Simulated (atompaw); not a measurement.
# Plane-wave convergence, PAW (atompaw) potential for chromium (Cr)

```json
{"Element": "Cr", "Generator": "atompaw 4.2.0.5", "Type": "PAW", "Functional": "PBE", "Relativity": "scalar-relativistic", "Frozen core": "[Ne]", "Valence charge": "14", "Reference configuration": "3s2 3p6 3d5 4s1 4p0", "Partial waves": "3s (bound): rc 1.40 bohr; 4s (bound): rc 1.50 bohr; 3p (bound): rc 1.20 bohr; 4p (bound, empty): rc 1.50 bohr; 3d (bound): rc 1.30 bohr; 3d channel at 0.75 Ry: rc 1.50 bohr", "Local potential": "bessel scheme, radius 1.40 bohr", "Core correction": "smooth core density matched at 1.35 bohr", "Augmentation charge": "sinc compensation charge, radius 1.20 bohr; PAW radius 1.50 bohr; waves and projectors: custom rrkj gramschmidtortho"}
```

The pseudo-atom Hamiltonian at the reference potential is diagonalised in spherical Bessel functions j_l(qr) that vanish at 20 bohr, with q² up to the cutoff. All-electron valence levels (Ry): 3s -5.4383, 4s -0.2945, 3p -3.3400, 4p -0.0727, 3d -0.2141.

**Question.** How do the lowest levels (Ry) of each channel move with the cutoff, and are there ghosts?

**Answer.**

```tsv
cutoff (Ry)	s #1	s #2	p #1	p #2	d #1	f #1	f #2	Σ f·Δε (mRy)
8	-5.0709	-0.2320	-2.1674	-0.0335	0.0514	0.1052	0.2269	9160.7
15	-5.3736	-0.2636	-2.9972	-0.0520	0.0512	0.1052	0.2269	3543.2
25	-5.4344	-0.2826	-3.2293	-0.0606	0.0510	0.1052	0.2269	2009.1
40	-5.4379	-0.2940	-3.3194	-0.0691	-0.1480	0.1052	0.2269	455.5
50	-5.4382	-0.2944	-3.3371	-0.0721	-0.2069	0.1052	0.2269	53.3
70	-5.4383	-0.2945	-3.3393	-0.0725	-0.2134	0.1052	0.2269	7.3
100	-5.4383	-0.2945	-3.3399	-0.0726	-0.2140	0.1052	0.2269	1.3
140	-5.4383	-0.2945	-3.3399	-0.0726	-0.2140	0.1052	0.2269	0.5
400	-5.4383	-0.2945	-3.3400	-0.0726	-0.2141	0.1052	0.2269	0.0
```

Result: no extra level below or beside the all-electron valence levels (s, p, d, f tested); 10 mRy is reached at 60 Ry and 1 mRy at 110 Ry.

The atompaw run behind this took 5 s on one thread of Intel Xeon Platinum 8488C. The command was `atompaw < Cr.input > Cr.log`. The machine was shared with other jobs.
